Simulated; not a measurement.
Harmonic frequencies (cm⁻¹) at PBE0-D4/def2-TZVP from the program: 45, 90, 114, 181, 226, 424, 464, 508, 543, 568, 630, 651, 718, 928, 940, 953, 1977, 2216, 2229, 2250, 2705.

Each molecule was computed in one conformer, which needn't be the lowest.

Problem. Which molecule is it?
A. `F[SiH2][S][AlH2]`
B. `[SiH3][S][AlH][SH]`
C. `BO[SiH2]N`
D. `B/C=N\BF`

Solution. B.

Wall times of runs on species here: PBE0-D4/def2-TZVP vibrational analysis (4 runs), 1.9 to 3.4 min each. They ran on 2 threads of various AMD EPYC and Arm Neoverse processors. Shared hosts; development build.
